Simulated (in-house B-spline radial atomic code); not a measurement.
Ionising Db V (Db4+) with different functionals

Computed with an all-electron radial atomic-structure program (B-spline basis): four-component Dirac-Coulomb Hamiltonian, Fermi nucleus of rms radius 5.95995 fm, spin-restricted, spherical fractional occupations for the functionals. The ionisation energy is the difference of two self-consistent energies, [Rn] 5f14 6d1 → [Rn] 5f14, without Breit or QED terms; ε is the level of the shell that loses the electron (mean over j). The electron is taken from both j subshells in proportion to 2j + 1, so the result is a j average, not the step between ground levels.

Hybrids are left out here: with spherical fractional occupations of an open shell their exact exchange keeps a self-interaction that integer-occupation calculations don't have.

```tsv
method	rung	ΔSCF (eV)	-ε(6d) (eV)
LDA VWN5	LDA	44.09	38.42
relativistic LDA	LDA	44.10	38.42
LDA PW92	LDA	44.09	38.41
LDA exchange-only	LDA	42.63	36.98
PBE	GGA	43.69	38.01
PBEsol	GGA	?	?
BLYP	GGA	?	?
RPBE	GGA	43.58	37.88
PW91	GGA	43.82	38.11
BP86	GGA	43.71	38.08
AM05	GGA	43.66	38.00
OLYP	GGA	43.67	37.91
```

What does PBEsol give?

ΔSCF 43.69 eV, and -ε(6d) = 38.02 eV.

What does BLYP give?

ΔSCF 43.77 eV, and -ε(6d) = 38.06 eV.

How do they compare with the NIST value?

NIST lists 43 eV ± 1.9 (tabulated theory, ground level to ground level). Errors run from -0.37 to +1.10 eV; all lie within about twice that uncertainty, so the table can't rank the methods.

Timing: 12 timed runs behind this took 3 to 3.9 s of wall time each (median 3.5 s), on one thread (processor not recorded).
